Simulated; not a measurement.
Values are calculated unless marked as measured or tabulated.
Species: Lv. Configuration: [Rn] 5f14 6d10 7p4 7d2 (a chosen configuration; the ground configuration is not known). Code: a radial shooting solver on a logarithmic mesh with Libxc functionals. Model: scalar-relativistic Kohn-Sham, r2SCAN, spin-polarised, spherical densities, finite nucleus; open shells are filled with parallel spins first (spin-orbit coupling, left out, can overturn this in heavy ions); meta-GGA in the generalised Kohn-Sham scheme; Fermi nuclear charge, rms radius 6.12 fm (estimated from 0.836 A^(1/3) + 0.57 fm).

Normalised radial functions P(r) = r R(r), r in bohr:

r,7p up,7d up
0.0008552,0.0022,0.0000
0.001012,0.0028,0.0000
0.001197,0.0036,0.0000
0.001416,0.0046,0.0000
0.001675,0.0059,0.0000
0.001981,0.0075,0.0001
0.002362,0.0097,0.0001
0.002794,0.0123,0.0001
0.003305,0.0156,0.0002
0.00391,0.0197,0.0003
0.004625,0.0247,0.0005
0.005471,0.0307,0.0007
0.006524,0.0382,0.0011
0.007718,0.0466,0.0017
0.00913,0.0559,0.0025
0.0108,0.0660,0.0037
0.01278,0.0760,0.0054
0.01511,0.0850,0.0079
0.01788,0.0913,0.0114
0.02132,0.0930,0.0163
0.02522,0.0872,0.0223
0.02983,0.0718,0.0299
0.03529,0.0452,0.0386
0.04174,0.0077,0.0477
0.04938,-0.0373,0.0559
0.05888,-0.0843,0.0608
0.06965,-0.1167,0.0592
0.0824,-0.1232,0.0484
0.09747,-0.0934,0.0267
0.1153,-0.0267,-0.0046
0.1364,0.0615,-0.0401
0.1626,0.1425,-0.0710
0.1924,0.1687,-0.0817
0.2276,0.1187,-0.0643
0.2692,-0.0003,-0.0186
0.3185,-0.1403,0.0431
0.3767,-0.2292,0.0972
0.4492,-0.2032,0.1177
0.5314,-0.0577,0.0871
0.6286,0.1461,0.0130
0.7436,0.3122,-0.0805
0.8797,0.3567,-0.1601
1.041,0.2477,-0.1974
1.231,0.0160,-0.1779
1.468,-0.2786,-0.0990
1.736,-0.5265,0.0170
2.054,-0.6809,0.1504
2.43,-0.7166,0.2766
2.874,-0.6460,0.3764
3.4,-0.5068,0.4386
4.054,-0.3387,0.4601
4.796,-0.1988,0.4442
5.673,-0.1002,0.3990
6.711,-0.0426,0.3330
7.939,-0.0148,0.2562
9.391,-0.0041,0.1792
11.2,-0.0008,0.1092
13.25,-0.0001,0.0595
15.67,0.0000,0.0280
18.54,0.0000,0.0112

7p up: eigenvalue -12.145 eV, 5 radial nodes at r = 0.0430, 0.122, 0.269, 0.558, 1.24 bohr, <r> = 2.69 bohr, 90 % of the charge inside 3.88 bohr. 7d up: eigenvalue -1.283 eV, 4 radial nodes at r = 0.113, 0.284, 0.644, 1.70 bohr, <r> = 5.34 bohr, 90 % of the charge inside 8.37 bohr.

Cost: the calculation behind this took 0.5 s (wall time) on one thread (processor not recorded).
